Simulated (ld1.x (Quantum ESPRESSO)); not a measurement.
Building the ultrasoft potential for Fe (PW91, scalar-relativistic).

Input for ld1.x (Quantum ESPRESSO) 7.5:

```
&input
   title='Fe', zed=26., rel=1, dft='PW91', iswitch=3,
   config='[Ar] 3d6 4s2 4p0',
   nld=3, rlderiv=2.60, eminld=-6.0, emaxld=5.0, deld=0.02
 /
 &inputp
   pseudotype=3, tm=.true., lloc=-1, rcloc=1.90,
   nlcc=.false.,
   file_pseudopw='Fe.UPF', file_wfcaegen='ae.wfc', file_wfcncgen='nc.wfc', file_beta='beta', file_chi='chi', file_wfcusgen='us.wfc'
 /
6
4S  1  0   2.00   0.00  2.20  2.40  0.0
4S  1  0   0.00   4.40  2.20  2.40  0.0
3P  2  1   6.00   0.00  1.20  1.20  0.0
4P  3  1   0.00   0.00  1.20  1.20  0.0
3D  3  2   6.00   0.00  1.25  1.60  0.0
3D  3  2   0.00   2.45  1.25  1.60  0.0
 &test
   configts(1)='3p6 3d6 4s2 4p0'
 /
```

Command:

```bash
ld1.x < Fe.in > Fe.out
```

The program printed (shortened: banner, matrices, multipoles, cross overlaps and the repeated all-electron block are left out):

```
Program LD1 v.7.5
     --------------------------- All-electron run ----------------------------

     Fe
     scalar relativistic calculation

     atomic number is 26.00
     dft =PW91   lsd =0 sic =0 latt =0  beta=0.20 tr2=1.0E-14
     Exchange-correlation= PW91
                           (   1   4   2   2   0   0   0)
     mesh =1191 r(mesh) = 101.18024 a.u. xmin = -7.00 dx = 0.01250
     1 Ry =  13.60569312 eV, c = 137.03599908

     n l     nl                  e(Ry)          e(Ha)          e(eV)
     1 0     1S 1( 2.00)      -514.5321      -257.2661     -7000.5665
     2 0     2S 1( 2.00)       -60.2627       -30.1314      -819.9163
     2 1     2P 1( 6.00)       -51.3620       -25.6810      -698.8159
     3 0     3S 1( 2.00)        -6.9101        -3.4550       -94.0166
     3 1     3P 1( 6.00)        -4.4165        -2.2082       -60.0892
     3 2     3D 1( 6.00)        -0.5571        -0.2785        -7.5796
     4 0     4S 1( 2.00)        -0.3930        -0.1965        -5.3476
     4 1     4P 1( 0.00)        -0.1010        -0.0505        -1.3746

     final scf error:  5.4E-15 reached in  41 iterations

     Etot =   -2545.584571 Ry,   -1272.792286 Ha,  -34634.442495 eV

     Ekin =    2575.973116 Ry,    1287.986558 Ha,   35047.899711 eV
     Encl =   -6086.336893 Ry,   -3043.168447 Ha,  -82808.832010 eV
     Eh   =    1076.570322 Ry,     538.285161 Ha,   14647.485420 eV
     Exc  =    -111.791116 Ry,     -55.895558 Ha,   -1520.995616 eV

     normalization and overlap integrals

     s(1S/1S) =  1.000000  <r> =   0.0585  <r2> =    0.0046  r(max) =   0.0385
     s(2S/2S) =  1.000000  <r> =   0.2669  <r2> =    0.0841  r(max) =   0.2213
     s(2P/2P) =  1.000000  <r> =   0.2355  <r2> =    0.0682  r(max) =   0.1790
     s(3S/3S) =  1.000000  <r> =   0.8106  <r2> =    0.7589  r(max) =   0.6990
     s(3P/3P) =  1.000000  <r> =   0.8575  <r2> =    0.8683  r(max) =   0.7167
     s(3D/3D) =  1.000000  <r> =   1.1403  <r2> =    1.7624  r(max) =   0.7078
     s(4S/4S) =  1.000000  <r> =   2.9822  <r2> =   10.3824  r(max) =   2.4095
     s(4P/4P) =  1.000000  <r> =   4.4839  <r2> =   24.1955  r(max) =   3.2933

     ------------------------ End of All-electron run ------------------------

     --------------------- Generating US pseudopotential ---------------------

      Generating local potential from pseudized AE potential:
      Matching radius rcloc =   1.9000

      Local pseudo, rcloc= 1.900 Estimated cut-off energy=     6.81 Ry

      Wfc   4S  rcut= 2.208  Using Troullier-Martins method
      Wfc-us  4S rcutus= 2.380  Estimated cut-off energy=     7.82 Ry

      Wfc   4S  rcut= 2.208  Using Troullier-Martins method
      Wfc-us  4S rcutus= 2.380  Estimated cut-off energy=    18.47 Ry

      Wfc   3P  rcut= 1.212  Using Troullier-Martins method

      Wfc   4P  rcut= 1.212  Using Troullier-Martins method

      Wfc   3D  rcut= 1.242  Using Troullier-Martins method
      Wfc-us  3D rcutus= 1.595  Estimated cut-off energy=    45.69 Ry

      Wfc   3D  rcut= 1.242  Using Troullier-Martins method
      Wfc-us  3D rcutus= 1.595  Estimated cut-off energy=    84.58 Ry

     ------------------- End of pseudopotential generation -------------------

     Computing logarithmic derivative in   2.61345
     Message from routine run_pseudo:
     Warning: convergence not achieved

       Warning: n=3, l=1 expected 1 nodes, found 2
       Setting wfc to zero for this iteration
       (This warning will only be printed once per wavefunction)

       Zero norm: self consistency problem; state:  4 (l=  1, j=0.0)
     Computing logarithmic derivative in   2.61345
     Computing the partial wave expansion
     R is outside the sphere for l=    0 j= 0.00
     R is outside the sphere for l=    0 j= 0.00
     R is outside the sphere for l=    1 j= 0.00
     R is outside the sphere for l=    1 j= 0.00
     R is outside the sphere for l=    2 j= 0.00
     R is outside the sphere for l=    2 j= 0.00

     ---------------------- Testing the pseudopotential ----------------------

     Fe
     scalar relativistic calculation

     atomic number is 26.00   valence charge is 14.00
     dft =PW91   lsd =0 sic =0 latt =0  beta=0.20 tr2=1.0E-14
     mesh =1191 r(mesh) = 101.18024 xmin = -7.00 dx = 0.01250

     n l     nl             e AE (Ry)        e PS (Ry)    De AE-PS (Ry)
     2 1     3P   1( 6.00)       -4.41647       -4.41650        0.00003
     3 2     3D   1( 6.00)       -0.55709       -0.55710        0.00001
     1 0     4S   1( 2.00)       -0.39304       -0.39304        0.00000
     3 1     4P   1( 0.00)       -0.10103       -0.10103        0.00000

     eps = 4.6E-10  iter =201

     Etot =   -2545.584571 Ry,   -1272.792286 Ha,  -34634.442495 eV
     Etotps =  -177.257353 Ry,     -88.628677 Ha,   -2411.709149 eV

     Ekin =      67.726409 Ry,      33.863205 Ha,     921.464743 eV
     Encl =    -344.903005 Ry,    -172.451502 Ha,   -4692.644442 eV
     Ehrt =     152.839814 Ry,      76.419907 Ha,    2079.491609 eV
     Ecxc =     -20.748510 Ry,     -10.374255 Ha,    -282.297856 eV
     Epseu=     -32.172062 Ry,     -16.086031 Ha,    -437.723204 eV

     ---------------------- End of pseudopotential test ----------------------
```

Generation and configuration tests took about 1.5 s on one core of a shared server CPU.
